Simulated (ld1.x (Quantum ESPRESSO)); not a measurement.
**LDA (PZ) ultrasoft dataset for neptunium, scalar-relativistic all-electron reference.**

```
Element                 : Np
Generator               : ld1.x (Quantum ESPRESSO) 7.5
Type                    : ultrasoft
Functional              : LDA (PZ)
Relativity              : scalar-relativistic
Frozen core             : [Xe] 4f14 5d10
Valence charge          : 15
Reference configuration : 5f4 6s2 6p6 6d1 7s1.5 7p0.5
Partial waves           : 6s (bound): rcut 2.50, rcutus 2.80 bohr; 7s (bound): rcut 2.50, rcutus 2.80 bohr; 6p (bound): rcut 2.55, rcutus 3.30 bohr; 7p (bound): rcut 2.55, rcutus 3.30 bohr; 6d (bound): rcut 2.70, rcutus 3.70 bohr; 6d channel at 0.3 Ry: rcut 2.70, rcutus 3.70 bohr; 5f (bound): rcut 0.95, rcutus 1.20 bohr; 5f channel at 0.05 Ry: rcut 0.95, rcutus 1.20 bohr
Local potential         : all-electron potential smoothed inside 1.35 bohr (lloc = -2)
Core correction         : Bessel-smoothed model core inside 0.80 bohr
Augmentation charge     : PSQ, radius 0.90 bohr
```

Question: Is a potential produced?

Answer: No. ld1.x (Quantum ESPRESSO) 7.5 stopped with "chargeps: negative rho": the spherical valence density built from the smooth waves and the augmentation charge turned negative at some radius.

Run time: the run behind this lasted 1.5 s of wall time on one thread (processor not recorded).
